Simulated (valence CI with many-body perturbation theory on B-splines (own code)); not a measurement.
Mt LXXVII: electric-dipole lines

Computed by relativistic CI+MBPT: five valence electrons over a frozen Dirac-Fock core [Ar] 3d10, a basis of 11 s, 11 p, 10 d, 8 f, 5 g, 2 h functions for each j, with the one-electron correlation potential Σ1 (screened to all orders), the two-electron term Σ2, the three-electron term Σ3, Breit, model QED; selected single and double excitations, second order for the rest, scaled by the run's own slope (own B-spline code, finite nucleus).

No measured spectrum was set against this ion. As an estimate, large intervals hold to a few tenths of a per cent, small ones and those within an open d or f shell to about a per cent. Among the levels kept, up to 2200 cm⁻¹ of a level comes from second order outside the variational space, and about a tenth of that is noise between levels of different J, which matters for small intervals.

Lines 101 to 150 of 600 in falling wavelength, among levels below 2123.7 eV, chosen from the strongest by gf and those to the six lowest levels. Wavelengths and rates use the calculated energies. Electric multipoles are in the length gauge with retardation, E1 and E2 with the static RPA response of the core. Weak lines are less certain than strong ones. Lines between different terms over intervals too small for the method are left out, as are lines whose strength nearly cancels. The highest levels of a list are the least certain.

Levels are named by their leading jj configuration (3d3/2^4 stands for four electrons in 3d with j = 3/2), which in mixed levels can hold well under half, so a name can repeat and another be missing. Letters in brackets count levels of one name in rising energy.

| λ vac (Å) | Upper | Lower | A (s⁻¹) | log gf | Branch % |
| --- | --- | --- | --- | --- | --- |
| 52.42 | (4s 4p1/2^2 4p3/2 4d5/2) J=7/2 [b] | (4s^2 4p1/2 4p3/2 4d5/2) J=7/2 [a] | 3.60e+10 | -0.93 | 0.3 |
| 50.31 | (4s 4p1/2^2 4p3/2^2) J=5/2 | (4s^2 4p1/2^2 4f5/2) J=5/2 | 6.68e+08 | -2.82 | 0.0 |
| 49.36 | (4s 4p1/2 4p3/2^2 4d3/2) J=3/2 [a] | (4s 4p1/2 4p3/2^3) J=5/2 | 7.63e+10 | -0.95 | 0.6 |
| 48.41 | (4s 4p1/2^2 4d3/2 4f7/2) J=7/2 [a] | (4s 4p1/2^2 4p3/2 4f7/2) J=5/2 [b] | 3.82e+10 | -0.97 | 4.4 |
| 47.20 | (4s 4p1/2^2 4d3/2 4f7/2) J=9/2 [a] | (4s 4p1/2^2 4p3/2 4f7/2) J=7/2 [b] | 3.80e+10 | -0.90 | 5.1 |
| 45.18 | (4s 4p1/2^2 4p3/2^2) J=3/2 | (4s^2 4p1/2^2 4f5/2) J=5/2 | 1.56e+09 | -2.72 | 0.0 |
| 45.07 | (4s^2 4p1/2 4p3/2 4d3/2) J=5/2 [a] | (4s^2 4p1/2 4p3/2^2) J=5/2 | 4.36e+10 | -1.10 | 79.1 |
| 44.95 | (4s 4p1/2^2 4d3/2 4f7/2) J=9/2 [b] | (4s 4p1/2^2 4p3/2 4f7/2) J=9/2 [b] | 5.17e+10 | -0.81 | 6.5 |
| 44.76 | (4s^2 4p1/2 4p3/2 4d3/2) J=3/2 [a] | (4s^2 4p1/2 4p3/2^2) J=5/2 | 4.42e+10 | -1.27 | 2.5 |
| 43.57 | (4s^2 4p1/2 4p3/2 4d3/2) J=7/2 | (4s^2 4p1/2 4p3/2^2) J=5/2 | 1.48e+10 | -1.47 | 94.4 |
| 43.50 | (4s 4p1/2^2 4d3/2 4f5/2) J=7/2 [a] | (4s 4p1/2^2 4d3/2 4d5/2) J=7/2 [b] | 5.20e+10 | -0.93 | 16.9 |
| 43.44 | (4s^2 4p1/2 4d3/2 4f7/2) J=11/2 | (4s^2 4p1/2 4p3/2 4f7/2) J=11/2 | 5.80e+10 | -0.71 | 9.7 |
| 43.34 | (4s^2 4p1/2 4p3/2 4d3/2) J=3/2 [a] | (4s^2 4p1/2 4p3/2^2) J=3/2 | 2.56e+10 | -1.54 | 1.5 |
| 43.34 | (4s^2 4p1/2 4p3/2 4d3/2) J=1/2 [a] | (4s^2 4p1/2 4p3/2^2) J=3/2 | 3.05e+10 | -1.77 | 57.1 |
| 43.26 | (4s^2 4p1/2^2 4d3/2) J=3/2 | (4s^2 4p1/2^2 4p3/2) J=3/2 | 7.26e+10 | -1.09 | 100.0 |
| 42.85 | (4s 4p1/2^2 4d3/2 4d5/2) J=7/2 [b] | (4s 4p1/2^2 4p3/2 4d5/2) J=7/2 [a] | 5.80e+10 | -0.89 | 2.1 |
| 42.76 | (4s^2 4p1/2 4d3/2 4d5/2) J=9/2 | (4s^2 4p1/2 4p3/2 4d5/2) J=9/2 | 7.35e+10 | -0.70 | 16.2 |
| 42.23 | (4s^2 4p1/2 4d3/2 4f5/2) J=9/2 | (4s^2 4p1/2 4d3/2 4d5/2) J=9/2 | 6.32e+10 | -0.77 | 52.5 |
| 41.91 | (4s 4p1/2^2 4d3/2 4f7/2) J=11/2 | (4s 4p1/2^2 4p3/2 4f7/2) J=9/2 [a] | 3.39e+10 | -0.97 | 5.0 |
| 41.16 | (4s 4p1/2^2 4d3/2 4f7/2) J=11/2 | (4s 4p1/2^2 4p3/2 4f7/2) J=11/2 | 6.87e+10 | -0.68 | 10.1 |
| 40.73 | (4s 4p1/2^2 4d3/2 4d5/2) J=9/2 | (4s 4p1/2^2 4p3/2 4d5/2) J=9/2 | 9.00e+10 | -0.65 | 20.4 |
| 40.71 | (4s 4p1/2^2 4d3/2 4f5/2) J=9/2 | (4s 4p1/2^2 4d3/2 4d5/2) J=9/2 | 7.67e+10 | -0.72 | 28.5 |
| 40.54 | (4s^2 4p1/2^2 4f5/2) J=5/2 | (4s^2 4p1/2^2 4d5/2) J=5/2 | 2.62e+10 | -1.41 | 1.9 |
| 39.93 | (4s^2 4p1/2 4p3/2 4d3/2) J=5/2 [b] | (4s^2 4p1/2 4p3/2^2) J=5/2 | 8.52e+09 | -1.91 | 0.0 |
| 39.36 | (4s^2 4p1/2 4p3/2 4d3/2) J=3/2 [b] | (4s^2 4p1/2 4p3/2^2) J=5/2 | 8.10e+09 | -2.12 | 0.0 |
| 38.80 | (4s^2 4p1/2 4p3/2 4d3/2) J=5/2 [b] | (4s^2 4p1/2 4p3/2^2) J=3/2 | 1.12e+10 | -1.82 | 0.0 |
| 38.77 | (4s^2 4p1/2 4d3/2 4f7/2) J=9/2 [b] | (4s^2 4p1/2 4p3/2 4f7/2) J=7/2 [a] | 5.42e+10 | -0.91 | 0.1 |
| 38.26 | (4s^2 4p1/2 4p3/2 4d3/2) J=3/2 [b] | (4s^2 4p1/2 4p3/2^2) J=3/2 | 3.53e+09 | -2.51 | 0.0 |
| 38.13 | (4s^2 4p1/2 4p3/2 4d3/2) J=1/2 [b] | (4s^2 4p1/2 4p3/2^2) J=3/2 | 5.80e+10 | -1.60 | 0.1 |
| 36.30 | (4s^2 4p1/2 4d3/2 4f7/2) J=9/2 [b] | (4s^2 4p1/2 4d3/2 4d5/2) J=7/2 [b] | 1.02e+11 | -0.69 | 0.3 |
| 36.07 | (4s^2 4p1/2 4p3/2 4f7/2) J=7/2 [a] | (4s^2 4p1/2 4p3/2 4d5/2) J=5/2 [b] | 1.28e+11 | -0.70 | 4.9 |
| 35.96 | (4s^2 4p1/2 4p3/2 4f7/2) J=5/2 [a] | (4s^2 4p1/2 4p3/2 4d5/2) J=5/2 [b] | 1.19e+11 | -0.86 | 14.2 |
| 35.93 | (4s^2 4p1/2 4d5/2 4f7/2) J=7/2 [a] | (4s^2 4p1/2 4d5/2^2) J=7/2 | 2.13e+11 | -0.48 | 8.5 |
| 35.92 | (4s^2 4p1/2 4d5/2 4f7/2) J=9/2 [a] | (4s^2 4p1/2 4d5/2^2) J=9/2 | 2.08e+11 | -0.40 | 9.0 |
| 35.91 | (4s^2 4p1/2 4p3/2 4f7/2) J=7/2 [b] | (4s^2 4p1/2 4p3/2 4d5/2) J=7/2 [b] | 1.18e+11 | -0.74 | 12.9 |
| 35.83 | (4s 4p1/2^2 4p3/2 4f7/2) J=7/2 [b] | (4s 4p1/2^2 4p3/2 4d5/2) J=5/2 [b] | 3.18e+11 | -0.31 | 2.5 |
| 35.76 | (4s^2 4p1/2 4p3/2 4f7/2) J=9/2 [b] | (4s^2 4p1/2 4p3/2 4d5/2) J=7/2 [b] | 3.08e+11 | -0.23 | 42.2 |
| 35.71 | (4s 4p1/2^2 4p3/2 4f7/2) J=3/2 | (4s 4p1/2^2 4p3/2 4d5/2) J=1/2 | 3.71e+11 | -0.55 | 42.0 |
| 35.62 | (4s 4p1/2^2 4d3/2 4f7/2) J=5/2 [b] | (4s 4p1/2^2 4p3/2 4f5/2) J=3/2 [a] | 1.01e+11 | -0.94 | 5.9 |
| 35.56 | (4s^2 4p1/2 4p3/2 4f7/2) J=7/2 [b] | (4s^2 4p1/2 4p3/2 4d5/2) J=5/2 [b] | 2.02e+11 | -0.51 | 21.9 |
| 35.50 | (4s^2 4p1/2 4d3/2 4f7/2) J=7/2 [b] | (4s^2 4p1/2 4d3/2 4d5/2) J=5/2 [b] | 2.27e+11 | -0.46 | 0.5 |
| 35.29 | (4s^2 4p1/2 4p3/2 4f7/2) J=5/2 [b] | (4s^2 4p1/2 4p3/2 4d5/2) J=3/2 [b] | 4.07e+11 | -0.34 | 32.5 |
| 35.28 | (4s^2 4p1/2 4p3/2 4f7/2) J=3/2 | (4s^2 4p1/2 4p3/2 4d5/2) J=1/2 | 4.04e+11 | -0.52 | 44.1 |
| 35.25 | (4s 4p1/2^2 4p3/2 4f7/2) J=7/2 [a] | (4s 4p1/2^2 4p3/2 4d5/2) J=7/2 [a] | 1.47e+11 | -0.66 | 8.7 |
| 35.21 | (4s 4p1/2^2 4p3/2 4f7/2) J=9/2 [a] | (4s 4p1/2^2 4p3/2 4d5/2) J=7/2 [a] | 3.13e+11 | -0.24 | 30.1 |
| 35.18 | (4s^2 4p1/2 4d5/2 4f7/2) J=5/2 [a] | (4s^2 4p1/2 4d5/2^2) J=5/2 | 3.84e+11 | -0.37 | 13.9 |
| 35.10 | (4s^2 4p1/2 4d5/2 4f7/2) J=3/2 [a] | (4s^2 4p1/2 4d5/2^2) J=3/2 | 4.37e+11 | -0.49 | 15.8 |
| 35.06 | (4s 4p1/2^2 4d3/2 4f7/2) J=3/2 | (4s 4p1/2^2 4d3/2 4d5/2) J=1/2 | 3.61e+11 | -0.57 | 7.2 |
| 35.06 | (4s 4p1/2^2 4d3/2 4f7/2) J=7/2 [b] | (4s 4p1/2^2 4d3/2 4d5/2) J=5/2 [b] | 3.73e+11 | -0.26 | 44.6 |
| 34.91 | (4s 4p1/2^2 4p3/2 4f7/2) J=5/2 [a] | (4s 4p1/2^2 4p3/2 4d5/2) J=3/2 [a] | 4.41e+11 | -0.32 | 25.2 |

Task: How does gf follow from A for the line at 44.95 Å?

Result: gf = 1.4992 × (2J+1)_upper × A / σ², with σ = 2224721 cm⁻¹ and 2J+1 = 10: gf = 0.157.

The run behind this needed 8.8 min of wall time on one thread of Arm Neoverse N1. The host was shared with other jobs, which can slow a run.
